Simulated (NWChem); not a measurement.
Species: C2H4O3Si; SMILES O=CC1O[SiH2]O1

```xyz
10

O      0.0079    -2.7400     0.0000
C      0.3947    -1.6077     0.0000
C     -0.5262    -0.3960     0.0000
O     -0.2181     0.4469    -1.1016
Si     0.2111     1.6618     0.0000
O     -0.2181     0.4469     1.1016
H      1.4836    -1.3365     0.0000
H     -1.5824    -0.7201     0.0000
H     -0.6604     2.8659     0.0000
H      1.6458     2.0509     0.0000
```
Atoms are numbered in this order, from 1.

Level: PBE0/def2-SVP (NWChem), optimised geometry, unscaled harmonic frequencies. 

List the harmonic frequencies with IR intensities, and the thermochemistry.


| frequency (cm⁻¹) | IR intensity (km/mol) |
|---|---|
| 76 | 5.6 |
| 123 | 0.2 |
| 327 | 3.4 |
| 397 | 31.5 |
| 440 | 2.2 |
| 520 | 0.0 |
| 698 | 80.5 |
| 714 | 98.0 |
| 759 | 22.7 |
| 808 | 28.7 |
| 939 | 53.1 |
| 976 | 46.7 |
| 1020 | 254.7 |
| 1061 | 152.4 |
| 1104 | 38.2 |
| 1148 | 58.2 |
| 1296 | 20.1 |
| 1325 | 27.8 |
| 1410 | 21.7 |
| 1910 | 151.4 |
| 2274 | 107.3 |
| 2278 | 146.9 |
| 2922 | 76.8 |
| 3087 | 39.7 |

- zero-point energy: 39.5 kcal/mol
- thermal correction to the enthalpy at 298.15 K (with zero-point energy): 43.9 kcal/mol
- heat capacity Cv: 21.0 cal/(mol K)
- entropy at 298.15 K and 1 atm (symmetry number 1): 78.9 cal/(mol K)
- dipole moment: 3.25 D

Rigid rotor and harmonic oscillator; modes under 100 cm⁻¹ make the entropy uncertain.
